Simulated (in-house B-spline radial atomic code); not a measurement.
Ionisation energies with and without relativity, with size and susceptibility from the Dirac run. Dirac energy differences include first-order Breit, QED and recoil terms. NIST's values go from ground level to ground level; the uncertainty of those that are theory runs from under 0.1 % in few-electron ions to several per cent in heavy many-electron ones. Computed with an all-electron radial atomic-structure program (B-spline basis): non-relativistic Hartree-Fock and Dirac-Hartree-Fock, averages of the configuration (point nuclei without relativity, finite nuclei with it).

For ions that NIST doesn't list, the configuration is carried over from the isoelectronic series.

```json
{"ion": "Ne5+", "configuration": "[He] 2s2 2p1", "configuration after": "[He] 2s2", "ionisation non-relativistic (eV)": "157.82", "ionisation Dirac Breit and QED (eV)": "157.84", "tabulated value (eV)": "157.934", "tabulated kind": "measured", "radius at density 0.001 (bohr)": "1.86", "diamagnetic susceptibility (10⁻⁶ cm³/mol)": "-1.4843"}
{"ion": "Ar5+", "configuration": "[Ne] 3s2 3p1", "configuration after": "[Ne] 3s2", "ionisation non-relativistic (eV)": "90.12", "ionisation Dirac Breit and QED (eV)": "90.15", "tabulated value (eV)": "91.29", "tabulated kind": "measured", "radius at density 0.001 (bohr)": "2.601", "diamagnetic susceptibility (10⁻⁶ cm³/mol)": "-5.3744"}
{"ion": "Kr5+", "configuration": "[Ar] 3d10 4s2 4p1", "configuration after": "[Ar] 3d10 4s2", "ionisation non-relativistic (eV)": "?", "ionisation Dirac Breit and QED (eV)": "?", "tabulated value (eV)": "?", "tabulated kind": "semi-empirical", "radius at density 0.001 (bohr)": "?", "diamagnetic susceptibility (10⁻⁶ cm³/mol)": "?"}
{"ion": "Xe5+", "configuration": "[Kr] 4d10 5s2 5p1", "configuration after": "[Kr] 4d10 5s2", "ionisation non-relativistic (eV)": "63.89", "ionisation Dirac Breit and QED (eV)": "64.43", "tabulated value (eV)": "66.703", "tabulated kind": "measured", "radius at density 0.001 (bohr)": "3.227", "diamagnetic susceptibility (10⁻⁶ cm³/mol)": "-20.699"}
{"ion": "Rn5+", "configuration": "[Xe] 4f14 5d10 6s2 6p1", "configuration after": "[Xe] 4f14 5d10 6s2", "ionisation non-relativistic (eV)": "?", "ionisation Dirac Breit and QED (eV)": "?", "tabulated value (eV)": "?", "tabulated kind": "tabulated theory", "radius at density 0.001 (bohr)": "?", "diamagnetic susceptibility (10⁻⁶ cm³/mol)": "?"}
{"ion": "Og5+", "configuration": "[Rn] 5f14 6d10 7s2 7p1", "configuration after": "[Rn] 5f14 6d10 7s2", "ionisation non-relativistic (eV)": "52.98", "ionisation Dirac Breit and QED (eV)": "57.21", "tabulated value (eV)": "-", "tabulated kind": "-", "radius at density 0.001 (bohr)": "3.443", "diamagnetic susceptibility (10⁻⁶ cm³/mol)": "-40.965"}
```

Task: Fill in the row of Kr5+.

Result: ionisation non-relativistic (eV): 76.58; ionisation Dirac Breit and QED (eV): 76.83; tabulated value (eV): 78.49; radius at density 0.001 (bohr): 2.865; diamagnetic susceptibility (10⁻⁶ cm³/mol): -10.939.

Task: Fill in the row of Rn5+.

Result: ionisation non-relativistic (eV): 58.70; ionisation Dirac Breit and QED (eV): 60.41; tabulated value (eV): 64; radius at density 0.001 (bohr): 3.331; diamagnetic susceptibility (10⁻⁶ cm³/mol): -29.209.

Timing: 24 timed runs behind this needed 0.03 to 2.4 s of wall time each (median 0.2 s), on one thread (processor not recorded).
